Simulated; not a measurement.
Ds0.9+, 109.1 electrons, occupied as [Ar] 3d9.1 4s2 4p6 4d10 4f14 5s2 5p6 5d10 5f14 6s2 6p6 6d9 7s1 (fractional occupations, a model configuration).

Calculated with a radial shooting solver on a logarithmic mesh with Libxc functionals: scalar-relativistic Kohn-Sham, PBE, spin-unpolarised, spherical densities, finite nucleus; Fermi nuclear charge, rms radius 6.05 fm (estimated from 0.836 A^(1/3) + 0.57 fm).

Energy parts (hartree):
| part | energy |
|---|---|
| total | -44475.0907 |
| kinetic | 58004.1294 |
| electron-nucleus | -117632.0674 |
| Hartree | 15806.2413 |
| exchange-correlation | -653.3940 |

Orbitals (lengths in bohr, moments of r in powers of bohr; <r^-3> diverges for s and p1/2; r(max) is where P^2 peaks; r(90%) holds 90 % of the orbital's charge):
orbital  occ.  eigenvalue (hartree)    r(max)  r(90%)  <r^-3>
1s          2             -6727.780  0.005536  0.0193       -
2s          2             -1361.558   0.03555  0.0674       -
2p          6             -1037.785   0.03264  0.0700  106400
3s          2             -365.3725    0.1025   0.164       -
3p          6             -278.5333    0.1103   0.180   27970
3d        9.1             -224.0845   0.09123   0.170    2527
4s          2             -103.9387    0.2266   0.337       -
4p          6             -75.67418    0.2518   0.379    8112
4d         10             -54.80691    0.2539   0.398   691.5
4f         14             -35.21003    0.2134   0.390   164.5
5s          2             -26.68056    0.4516   0.655       -
5p          6             -17.28185    0.5144   0.759    2295
5d         10              -9.69382    0.5648   0.872   172.0
5f         14              -2.69477    0.6256    1.10   29.14
6s          2              -4.84280    0.9011    1.35       -
6p          6              -2.37102     1.092    1.72   440.0
6d          9              -0.55476     1.438    2.70   17.70
7s          1              -0.57823     2.129    3.58       -

The highest occupied level is 6d at -15.096 eV. The electron density at the nucleus is 3.364e+07 e/bohr^3 (large components only).

Time and hardware: the calculation behind this took 0.2 s on one thread (processor not recorded).
